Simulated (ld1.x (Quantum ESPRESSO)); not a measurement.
# titanium (Ti): PAW pseudisation with LDA (PZ), scalar-relativistic reference atom.

Input for ld1.x (Quantum ESPRESSO) 7.5:

```
&input
   title='Ti', zed=22., rel=1, dft='PZ', iswitch=3,
   config='[Ar] 3d2 4s1 4p0',
   nld=3, rlderiv=1.75, eminld=-7.0, emaxld=5.0, deld=0.02
 /
 &inputp
   pseudotype=3, lpaw=.true., tm=.true., lloc=-2, rcloc=1.15,
   nlcc=.true., new_core_ps=.true.,
   which_augfun='PSQ', rmatch_augfun=1.05,
   file_pseudopw='Ti.UPF', file_wfcaegen='ae.wfc', file_wfcncgen='nc.wfc', file_beta='beta', file_chi='chi', file_wfcusgen='us.wfc'
 /
6
3S  1  0   2.00   0.00  1.50  1.60  0.0
4S  2  0   1.00   0.00  1.50  1.60  0.0
3P  2  1   6.00   0.00  1.45  1.60  0.0
4P  3  1   0.00   0.00  1.45  1.60  0.0
3D  3  2   2.00   0.00  1.15  1.25  0.0
3D  3  2   0.00  -0.55  1.15  1.25  0.0
 &test
   configts(1)='3s2 3p6 3d2 4s1 4p0'
 /
```

Command:

```bash
ld1.x < Ti.in > Ti.out
```

Resulting log (shortened: banner, matrices, multipoles, cross overlaps and the repeated all-electron block are left out):

```
[... start of the log left out ...]
     s(4S/4S) =  1.000000  <r> =   3.1578  <r2> =   11.3363  r(max) =   2.7427
     s(4P/4P) =  1.000000  <r> =   3.8734  <r2> =   17.1272  r(max) =   3.3084

     ------------------------ End of All-electron run ------------------------

     --------------------- Generating PAW atomic setup --------------------

      Generating local potential from pseudized AE potential:
      Matching radius rcloc =   1.1500
      Enforcing V''(0)=0 (lloc=-2)

      Local pseudo, rcloc= 1.143 Estimated cut-off energy=    23.78 Ry

      Computing core charge for nlcc:

       r > 0.52 : true rho core
      Core charge pseudized with two Bessel functions
      Integrated core pseudo-charge :   6.27
      Wfc-us  3S rcutus= 1.582  Estimated cut-off energy=    21.31 Ry
      Wfc-us  4S rcutus= 1.582  Estimated cut-off energy=    43.14 Ry
      Wfc-us  3P rcutus= 1.582  Estimated cut-off energy=    32.97 Ry
      Wfc-us  4P rcutus= 1.582  Estimated cut-off energy=    59.07 Ry
      Wfc-us  3D rcutus= 1.264  Estimated cut-off energy=    70.48 Ry
      Wfc-us  3D rcutus= 1.264  Estimated cut-off energy=    71.43 Ry

     Required augmentation: PSQ   radius:    1.050000

     Q pseudized with Bessel functions
     Expected ecutrho=     436.5836 due to l1=  2   l2=  2

 %%%%%%%%%%%%%%%%%%%%%%%%%%%%%%%%%%%%%%%%%%%%%%%%%%%%%%%%%%%%%%%%%%%%%%%%%%%%%%
     Error in routine new_paw_hamiltonian (1):
     negative rho
 %%%%%%%%%%%%%%%%%%%%%%%%%%%%%%%%%%%%%%%%%%%%%%%%%%%%%%%%%%%%%%%%%%%%%%%%%%%%%%

     stopping ...
```

The run stopped because the spherical valence density built from the smooth waves and the augmentation charge turned negative at some radius.

The run took about 0.14 s on one core of a shared server CPU.
